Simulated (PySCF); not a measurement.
**One molecule, a ladder of functionals, a line**

Molecule: SMILES O=C([SiH3])CCF, C3H7FOSi.

Geometry:
```json
{"atom": "O1", "x (Å)": "0.598", "y (Å)": "-1.116", "z (Å)": "1.812"}
{"atom": "C2", "x (Å)": "0.472", "y (Å)": "-0.631", "z (Å)": "0.710"}
{"atom": "Si3", "x (Å)": "1.842", "y (Å)": "0.601", "z (Å)": "0.085"}
{"atom": "C4", "x (Å)": "-0.747", "y (Å)": "-0.928", "z (Å)": "-0.143"}
{"atom": "C5", "x (Å)": "-1.622", "y (Å)": "0.296", "z (Å)": "-0.326"}
{"atom": "F6", "x (Å)": "-0.906", "y (Å)": "1.300", "z (Å)": "-0.942"}
{"atom": "H7", "x (Å)": "1.542", "y (Å)": "1.943", "z (Å)": "0.663"}
{"atom": "H8", "x (Å)": "3.143", "y (Å)": "0.106", "z (Å)": "0.621"}
{"atom": "H9", "x (Å)": "1.901", "y (Å)": "0.682", "z (Å)": "-1.403"}
{"atom": "H10", "x (Å)": "-1.324", "y (Å)": "-1.724", "z (Å)": "0.354"}
{"atom": "H11", "x (Å)": "-0.420", "y (Å)": "-1.287", "z (Å)": "-1.134"}
{"atom": "H12", "x (Å)": "-2.498", "y (Å)": "0.060", "z (Å)": "-0.952"}
{"atom": "H13", "x (Å)": "-1.978", "y (Å)": "0.674", "z (Å)": "0.647"}
```

GIAO shieldings (ppm, equivalent atoms averaged) in PySCF 2.14 on the PBE0-D3(BJ)/def2-SVP geometry, basis pcSseg-1, gas phase, non-relativistic:

| functional | exact exchange (%) | σ(C5) | σ(C4) | σ(Si3) | σ(F6) |
| --- | --- | --- | --- | --- | --- |
| BLYP | 0 | 87.7 | 116.0 | 415.9 | 396.1 |
| BP86 | 0 | 93.3 | 121.2 | 423.6 | 400.6 |
| PBE | 0 | 93.6 | 121.3 | 425.9 | 398.6 |
| B3LYP | 20 | 94.6 | 122.1 | 423.3 | 410.6 |
| mPW1PW91 | 25 | 100.8 | 127.7 | 432.3 | 415.4 |
| BHandHLYP | 50 | 103.2 | 129.8 | 436.7 | 426.8 |
| HF | 100 | 116.6 | 141.7 | 464.3 | 446.1 |

Problem. Fit each shielding as a line in the percentage of exact exchange.

Solution. σ(C5) = 91.6 + 0.25 x (rms 2.3 ppm); σ(C4) = 119.5 + 0.22 x (rms 2.0 ppm); σ(Si3) = 420.2 + 0.41 x (rms 4.1 ppm); σ(F6) = 400.0 + 0.48 x (rms 2.4 ppm). The functionals also differ in their semilocal parts, which the line can't hold; Hartree–Fock has no correlation at all.

Problem. What does the line predict for PBE0 (25 %), and what does the run give?

Solution. σ(C5): 97.8 predicted, 101.6 computed; σ(C4): 125.0 predicted, 128.4 computed; σ(Si3): 430.4 predicted, 434.8 computed; σ(F6): 412.0 predicted, 415.4 computed ppm.

Run times: 8 timed runs behind this (inputs of 13 atoms) took 8.1 to 24 s of wall time each (median 21 s), on one thread of Arm Neoverse V1. Among them: HF/pcSseg-1 NMR shielding, 8.1 s; BHandHLYP/pcSseg-1 NMR shielding, 20 s; PBE/pcSseg-1 NMR shielding, 21 s; B3LYP/pcSseg-1 NMR shielding, 22 s; BP86/pcSseg-1 NMR shielding, 23 s; PBE0/pcSseg-1 NMR shielding, 24 s. This isn't a like-for-like benchmark. The hosts were shared with other jobs.
